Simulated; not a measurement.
Input:

Input:
```yaml
crystal:
  periodic: [false, false, false]
  atoms:
    - {symbol: F, position_ang: [-0.89057474, -1.27322124, -0.24797062]}
    - {symbol: As, position_ang: [0.08678798, 0.12407751, 0.02416515]}
    - {symbol: F, position_ang: [1.73539527, -0.60398716, 0.07682291]}
    - {symbol: F, position_ang: [-1.16304310, 1.42225755, 0.08254218]}
basis:
  gaussian:
    orbitals: 6-31G*
hamiltonian:
  xc: {name: PBE0}
magnetization: {spin_polarized: true, initial_magnetization: 2}
```

### Question
Predict the final energy.

### Answer
-2534.49201 Eh (unrestricted PBE0/6-31G*), for triplet AsF3 in this planar, roughly T-shaped geometry. The molecule's ground state is the pyramidal singlet.
